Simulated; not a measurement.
Reaction (formal exchange of groups at a B–B bond): `CBBN` + `N=CO` → `N=C(O)BN` + `BC`

Isolated molecules relaxed with PBE0-D4/def2-TZVP; ΔE leaves out vibrations. CBS: MP2 limit from def2 TZ/QZ plus the TZ coupled-cluster correction, frozen cores. This one scheme is used for every species. Functionals use def2-TZVPP. HSE06 is defined as in plane-wave codes. One conformer a species, not always the lowest.

`CBBN`:

```xyz
11

C    -0.885    0.360   -1.504
B    -0.141   -0.617   -0.538
B     0.892   -0.136    0.691
N     0.559    0.069    2.028
H    -1.849   -0.020   -1.854
H    -0.251    0.395   -2.406
H    -0.996    1.389   -1.157
H    -0.244   -1.792   -0.792
H     2.052    0.055    0.406
H     1.230    0.354    2.722
H    -0.365   -0.058    2.403
```

`N=CO`:

Cartesian coordinates in Å:
```
N -0.780 0.306 -0.611
C 0.175 0.165 0.195
O 0.754 -1.020 0.411
H -1.093 1.270 -0.647
H 0.649 0.938 0.804
H 0.295 -1.659 -0.153
```

`N=C(O)BN`:

```xyz
10

N     1.920   -0.668    0.158
C     0.665   -0.528    0.046
O    -0.102   -1.639   -0.056
B    -0.147    0.828    0.011
N    -1.519    0.783   -0.118
H     2.370    0.241    0.226
H     0.501   -2.395   -0.023
H     0.431    1.872    0.095
H    -2.107    1.598   -0.149
H    -2.012   -0.093   -0.190
```

`BC`:

Cartesian coordinates in Å:
```
B 0.651 0.199 0.556
C -0.443 -0.146 -0.483
H 1.282 -0.665 1.097
H 0.845 1.333 0.892
H -0.303 -1.092 -1.010
H -1.349 -0.280 0.136
H -0.683 0.651 -1.189
```

Q: Is it downhill or uphill in electronic energy at CCSD(T)/CBS, and by how much? (An estimate is asked.)

A: The calculation gave: Downhill: ΔE = -10.3 kcal/mol.

Q: What do these levels give: BHLYP-D4, ωB97X-V, r2SCANh, HSE06, LC-ωPBE, HF/def2-SVP? (An estimate is asked.)

A: Computed: BHLYP-D4 -10.1, ωB97X-V -9.5, r2SCANh -9.2, HSE06 -8.1, LC-ωPBE -8.4, HF/def2-SVP -10.5 kcal/mol.

Largest T1 diagnostic among the species: 0.014.

From BLYP to BHLYP (50 % exact exchange), in def2-TZVPP and without D4, ΔE moves by −1.1 kcal/mol. Leaving LDA and LC-ωPBE aside and taking each functional with its dispersion term where it has one, the values, not all of them listed here, spread over 2.4 kcal/mol, from ωB97M-V to PBE-D4. LDA lies −1.3 kcal/mol from PBE without D4.

Wall-clock times of runs on species here (6 to 11 atoms): PBE0-D4/def2-TZVPP single point (4 runs), 0.85 to 3.5 s each; PBE-D4/def2-TZVPP single point (4 runs), 0.9 to 3.3 s each; CCSD(T)/def2-SVP single point (4 runs), 0.55 to 6.5 s each; B97M-V/def2-TZVPP single point (4 runs), 3.1 to 13 s each; PBE0-D4/def2-TZVP relaxation (4 runs), 8 to 32 s each; PBE0-D4/def2-TZVP vibrational analysis (4 runs), 23 s to 2.8 min each. They ran on 2 threads of Arm Neoverse V1 or Arm Neoverse V2 (where recorded). Some hosts were shared with other jobs. The program was a development build.
